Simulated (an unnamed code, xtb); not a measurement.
One start relaxed at several levels (xtb for GFN2-xTB, else the unnamed code in def2-TZVP; the unnamed code runs restricted): CH8Si3, drawn as [SiH2]=C([SiH3])[SiH3].

```xyz
12

Si     0.9165    -1.4334     0.4260
Si     0.4712     1.4593    -0.8415
Si    -1.7914    -0.0367     0.5380
C     -0.1900    -0.0062     0.0581
H      1.4339    -1.9824    -0.8358
H      0.1772    -2.4813     1.1467
H      2.0409    -0.9733     1.2541
H      0.3258     2.6554     0.0012
H     -0.2816     1.6453    -2.0907
H      1.8931     1.2529    -1.1548
H     -2.3249    -1.2036     1.2564
H     -2.6707     1.1044     0.2423
```
Charge 0, spin multiplicity 1.

The start has about Cs symmetry, which a relaxation tends to keep; saddle points are then followed down their imaginary modes, and whether a run stops on one can hang on numerical noise. Bonds are judged by distance (1.2 times the sum of covalent radii, 1.32 for bridging hydrogen, 1.5 where pieces are held stiffly; atoms across a flat four-ring of two O, N, S or halogen bridges, and doubly bridged s-block atoms, are not joined).

```json
[
 {"level": "GFN2-xTB", "first stationary point": "first-order saddle, 63i cm⁻¹", "lowering from it (kcal/mol)": "0.4", "final structure": "same bonds", "point group": "C2v", "C–Si bonds (Å)": "1.770 to 1.882", "Si–H bonds (Å)": "1.463 to 1.472", "lowest mode (cm⁻¹)": "49", "rough cost (core-s, shared machine)": "-"},
 {"level": "PBE", "first stationary point": "first-order saddle, 116i cm⁻¹", "lowering from it (kcal/mol)": "1.5", "final structure": "same bonds", "point group": "C2v", "C–Si bonds (Å)": "1.718 to 1.856", "Si–H bonds (Å)": "1.490 to 1.499", "lowest mode (cm⁻¹)": "113", "rough cost (core-s, shared machine)": "400"},
 {"level": "B3LYP (VWN5)", "first stationary point": "first-order saddle, 119i cm⁻¹", "lowering from it (kcal/mol)": "1.5", "final structure": "same bonds", "point group": "C2v", "C–Si bonds (Å)": "1.706 to 1.853", "Si–H bonds (Å)": "1.476 to 1.486", "lowest mode (cm⁻¹)": "111", "rough cost (core-s, shared machine)": "800"}
]
```

PBE: Another start of this set ends 5.96 kcal/mol lower at this level (C[SiH2][SiH]=[SiH2]; C1).
